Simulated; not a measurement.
Reaction (redistribution): `C[SiH](C)[SiH2]Cl` + `CBC` → `C[SiH2][SiH2]Cl` + `CBCC`

Program: an electronic-structure code. Geometries: PBE0-D4/def2-TZVP. ΔE: electronic, gas phase. CBS: MP2 limit from def2 TZ/QZ plus the TZ coupled-cluster correction, frozen cores. This one scheme is used for every species. Functionals use def2-TZVPP. B3LYP here is the variant with VWN-RPA as its local correlation; programs differ in this. Each species was taken in one conformer, which may not be the lowest.

Q: Is it downhill or uphill in electronic energy at CCSD(T)/CBS, and by how much? (Best estimate.)

A: the program gave: Uphill: ΔE = +51.9 kJ/mol.

Q: What do these levels give: PBE-D4, r2SCAN-D4, PBE0-D4, ωB97M-V, PBE, PBE0, B3LYP, HF/def2-TZVPP, CCSD/def2-TZVPP, CCSD(T)/def2-TZVPP, HF/def2-QZVPP, MP2/CBS(def2)? (Best estimate.)

A: Computed: PBE-D4 52.9, r2SCAN-D4 55.4, PBE0-D4 52.7, ωB97M-V 53.6, PBE 51.2, PBE0 51.0, B3LYP 50.2, HF/def2-TZVPP 45.9, CCSD/def2-TZVPP 49.6, CCSD(T)/def2-TZVPP 50.5, HF/def2-QZVPP 45.8, MP2/CBS(def2) 55.3 kJ/mol.

Largest T1 diagnostic among the species: 0.010.

In def2-TZVPP, CCSD(T) changes the Hartree–Fock value by +4.6 kJ/mol (the triples alone add +0.9 kJ/mol) and MP2 changes it by +7.9 kJ/mol.

Wall times of runs on species here (10 to 14 atoms): PBE-D4/def2-TZVPP single point (4 runs), 2.5 to 6.5 s each on 2 threads, plus one NVIDIA H100 GPU for one of the runs; PBE0-D4/def2-TZVP vibrational analysis (3 runs), 88 s to 7.8 min each on 2 threads. The processor was AMD EPYC 7R13 (where recorded). Some hosts and some GPUs were shared, so the times are rough. The program was a development build.
